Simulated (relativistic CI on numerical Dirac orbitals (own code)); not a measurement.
**Energy levels of Po10+**

Calculated at this level of theory: Dirac-Coulomb-Breit CI, KLI orbitals optimised for each configuration, model QED (radiative potential, 1s self-energy scaled to tabulated hydrogen-like ionisation energies), unscaled Slater integrals (own radial code, finite nucleus).

Configurations in the expansion (outside the closed core [Kr] 4d10 4f14): 5s2 5p6 5d6, 5s2 5p6 5d5 6s, 5s2 5p6 5d5 5f, 5s2 5p5 5d7, 5s2 5p6 5d4 6s2, 5s2 5p6 5d5 6p, 5s2 5p6 5d5 5g, 5s2 5p4 5d8, 5s2 5p6 5d4 6s 6p, 5s 5p6 5d7, 5s2 5p6 5d5 6d, 5s2 5p6 5d5 7s, 5s2 5p6 5d5 7p, 5s2 5p6 5d5 7d, 5s 5p5 5d8. Levels of other configurations are missing.

The lowest level is 5s2 5p6 5d6 5D_4, with 59 % of that term; Hund's rules for 5s2 5p6 5d6 give 5D with J = 4, in agreement.

```csv
No.,Configuration,Term,J,E (eV),%,Next component (%),Landé g,jj configuration (%)
1,5s2 5p6 5d6,5D,4,0.0000,59,29 3F,1.369,5d5/2^2 (80)
2,5s2 5p6 5d6,3P,2,1.1080,43,30 5D,1.378,5d5/2^2 (83)
3,5s2 5p6 5d6,5D,0,2.7740,45,35 3P,,5d5/2^2 (58)
4,5s2 5p6 5d6,5D,3,2.8318,82,12 3F,1.434,5d3/2^3 5d5/2^3 (86)
5,5s2 5p6 5d6,5D,1,3.4657,67,25 3P,1.416,5d3/2^3 5d5/2^3 (87)
6,5s2 5p6 5d6,5D,4,4.0206,27,23 3H,1.118,5d3/2^3 5d5/2^3 (78)
7,5s2 5p6 5d6,3G,5,5.3385,57,43 3H,1.127,5d3/2^3 5d5/2^3 (99)
8,5s2 5p6 5d6,3H,6,5.5135,77,23 1I,1.127,5d3/2^3 5d5/2^3 (97)
9,5s2 5p6 5d6,3F,2,5.9373,48,29 1D,0.944,5d3/2^3 5d5/2^3 (74)
10,5s2 5p6 5d6,3F,3,6.1218,37,32 3G,1.033,5d3/2^3 5d5/2^3 (90)
11,5s2 5p6 5d6,5D,2,6.7778,45,27 3P,1.318,5d3/2^2 5d5/2^4 (70)
12,5s2 5p6 5d6,3D,1,7.8046,60,31 3P,0.897,5d3/2^3 5d5/2^3 (80)
13,5s2 5p6 5d6,5D,0,7.8434,44,38 1S,,5d3/2^2 5d5/2^4 (78)
14,5s2 5p6 5d6,3G,4,7.9691,43,25 1G,1.008,5d3/2^3 5d5/2^3 (68)
15,5s2 5p6 5d6,3D,2,8.0624,49,31 3P,1.212,5d3/2^3 5d5/2^3 (56)
16,5s2 5p6 5d6,3P,0,8.2749,79,19 1S,,5d3/2^3 5d5/2^3 (68)
17,5s2 5p6 5d6,3F,4,8.6519,43,32 3H,1.098,5d3/2^2 5d5/2^4 (86)
18,5s2 5p6 5d6,3F,3,8.8055,43,34 3D,1.163,5d3/2^3 5d5/2^3 (77)
19,5s2 5p6 5d6,3H,5,9.3412,57,43 3G,1.104,5d3/2^2 5d5/2^4 (99)
20,5s2 5p6 5d6,1F,3,9.4212,47,24 3F,1.128,5d3/2^2 5d5/2^4 (58)
21,5s2 5p6 5d6,3G,3,10.0052,54,37 3F,0.924,5d3/2^2 5d5/2^4 (90)
22,5s2 5p6 5d6,1I,6,10.3012,77,23 3H,1.038,5d3/2^2 5d5/2^4 (97)
23,5s2 5p6 5d6,3P,1,10.9254,68,31 3D,1.187,5d3/2^2 5d5/2^4 (75)
24,5s2 5p6 5d6,1D,2,11.3242,42,30 3P,1.060,5d3/2^2 5d5/2^4 (78)
25,5s2 5p6 5d6,1G,4,11.4713,61,26 3F,1.056,5d3/2^2 5d5/2^4 (73)
26,5s2 5p6 5d6,3P,1,12.4604,75,24 5D,1.497,5d3/2 5d5/2^5 (82)
27,5s2 5p6 5d6,3F,2,13.0090,81,9 3D,0.781,5d3/2^2 5d5/2^4 (90)
28,5s2 5p6 5d6,3F,4,13.4155,67,13 1G,1.168,5d3/2^2 5d5/2^4 (72)
29,5s2 5p6 5d6,1G,4,15.4256,66,16 3F,1.027,5d3/2 5d5/2^5 (61)
30,5s2 5p6 5d6,3P,2,15.7381,56,21 1D,1.295,5d3/2 5d5/2^5 (82)
31,5s2 5p6 5d6,3F,3,16.0201,47,28 1F,1.065,5d3/2 5d5/2^5 (88)
32,5s2 5p6 5d6,3P,0,16.6779,53,38 1S,,5d5/2^6 (72)
33,5s2 5p6 5d6,1D,2,17.0133,91,3 3D,1.007,5d3/2^2 5d5/2^4 (86)
34,5s2 5p6 5d6,1S,0,21.3376,83,15 3P,,5d3/2^2 5d5/2^4 (68)
35,5s2 5p6 5d5 6s,7S,3,40.0012,65,25 5P,1.848,5d5/2 6s (41)
36,5s2 5p6 5d5 6s,5S,2,42.6243,26,19 3P,1.372,5d5/2 6s (80)
37,5s2 5p6 5d5 6s,3F,3,43.9334,18,18 7S,1.327,5d5/2 6s (50)
38,5s2 5p6 5d5 6s,5G,2,44.7615,35,34 5S,1.075,5d3/2^3 5d5/2^2 6s (82)
39,5s2 5p6 5d5 6s,5G,4,45.7180,45,21 5D,1.263,5d3/2^3 5d5/2^2 6s (91)
40,5s2 5p6 5d5 6s,5D,2,46.0706,40,29 5P,1.500,5d3/2^3 5d5/2^2 6s (83)
41,5s2 5p6 5d5 6s,5G,6,46.0927,65,26 3H,1.260,5d3/2^3 5d5/2^2 6s (83)
42,5s2 5p6 5d5 6s,5D,1,46.3221,40,34 5P,1.654,5d3/2^3 5d5/2^2 6s (84)
43,5s2 5p6 5d5 6s,5G,5,46.3346,63,14 3H,1.229,5d3/2^3 5d5/2^2 6s (76)
44,5s2 5p6 5d5 6s,5G,3,46.4437,52,12 3F,1.132,5d3/2^3 5d5/2^2 6s (61)
45,5s2 5p6 5d5 6s,5D,3,47.2632,32,24 3G,1.172,5d3/2^3 5d5/2^2 6s (88)
```

Energies count from the lowest computed level. Filled j subshells are mostly left out of the jj labels.

The mean weight of the leading LS term, summed over parents, in these 45 levels is 54 %, and that of the leading jj configuration (from the same eigenvectors) 78 %, so the LS labels are nominal.

At this charge energies of transitions that change n are usually good to better than 1 %, and those within a shell (Δn = 0) to a few per cent. Terms inside the open d or f shell come out too wide with unscaled integrals, by 10 to 20 % near the neutral atom and by less at high charge. Levels and lines within the n = 5 or 6 shells can be off by up to 10 % or somewhat more, and those that change n by about 2 %, since core polarisation is missing.

LS names give the leading component of a level, which can be under half, so a name can repeat, a term be missing and a line seem to break the LS rules.

Timing: the calculation behind this took 2 s of wall time on one thread (processor not recorded).
